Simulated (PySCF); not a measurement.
Mayer bond orders and bond lengths

C2H14NPSi4.
Numbering: `[CH3:1][Si@@H:2]1[SiH2:3][NH:4][CH2:5][SiH2:6][Si@H:7]1[PH2:8]` (hydrogens: H9, H10, H11 on C1; H12 on Si2; H13, H14 on Si3; H15 on N4; H16, H17 on C5; H18, H19 on Si6; H20 on Si7; H21, H22 on P8)

Cartesian coordinates in Å at the GFN2-xTB level; atoms count from 1:
```
atom  x, y, z in Å
C1     0.9025    2.4746    1.3569
Si2    0.9253    1.4013   -0.2227
Si3   -1.1818    1.3893   -1.2396
N4    -1.9106   -0.1482   -0.9825
C5    -2.0034   -0.8201    0.2996
Si6   -0.5646   -2.0623    0.6068
Si7    1.4159   -0.8110    0.4551
P8     2.8840   -1.7221   -0.9968
H9     0.1754    2.1021    2.0734
H10    1.8700    2.4858    1.8497
H11    0.6385    3.5032    1.1297
H12    1.9744    1.9876   -1.0845
H13   -2.0838    2.4184   -0.6885
H14   -1.1934    1.5107   -2.6997
H15   -2.0727   -0.7734   -1.7533
H16   -2.9704   -1.3287    0.3658
H17   -2.0081   -0.0523    1.0757
H18   -0.8509   -2.7298    1.8837
H19   -0.7066   -3.1063   -0.4234
H20    2.1685   -0.9374    1.7249
H21    1.9969   -1.7309   -2.0567
H22    2.5846   -3.0310   -0.6743
```

Bond orders from the PBE0/pcSseg-1 density (PySCF). Geometry: GFN2-xTB, one conformer, isolated molecule.

(1) How far do the computed orders between heavy atoms stray from the drawn ones?

(2) Set the Mayer orders of the bonds between heavy atoms beside their lengths.

Answers

(1) The largest departure is 0.169, at Si6–Si7 (drawn single, 0.831) and Si2–Si3 (drawn single, 0.832). Drawn single, order below 0.88: Si2–Si3 (0.832), Si6–Si7 (0.831) and Si7–Si2 (0.839).

(2) 
```
   bond  drawn as  length (Å)  Mayer order
 C1–Si2    single       1.910        0.941
Si2–Si3    single       2.340        0.832
 Si3–N4    single       1.721        0.983
  N4–C5    single       1.451        0.928
 C5–Si6    single       1.926        0.903
Si6–Si7    single       2.348        0.831
 Si7–P8    single       2.257        0.979
Si7–Si2    single       2.365        0.839
```

By pair of heavy elements: C–Si: lowest C5–Si6 (0.903, 1.926 Å), highest C1–Si2 (0.941, 1.910 Å). Si–Si: all 3 within 0.02 of one another (0.831 to 0.839).

And the bonds to hydrogen?

C–H: 0.94 to 0.96 (5 bonds); H–Si: 0.91 to 0.95 (6 bonds); H–N: 0.93 (1 bond); H–P: 0.93 (2 bonds).

Sum the orders of all bonds at each heavy atom with more than one neighbour and set the sums beside the valence in the SMILES.

C1 3.814 (drawn 4), Si2 3.548 (drawn 4), Si3 3.670 (drawn 4), N4 2.844 (drawn 3), C5 3.722 (drawn 4), Si6 3.608 (drawn 4), Si7 3.579 (drawn 4), P8 2.836 (drawn 3). Orders between atoms that aren't bonded are not in these sums.

For a closed shell the Mayer order of atoms A and B is Σ (PS)μν (PS)νμ over the basis functions μ on A and ν on B, with P the density and S the overlap matrix.

Time and hardware: the PBE0/pcSseg-1 NMR shielding run behind this (22 atoms in its input) took 84 s of wall time on one thread of Arm Neoverse V1, with a peak memory of 1.1 GiB. The host was shared, so the time is rough.
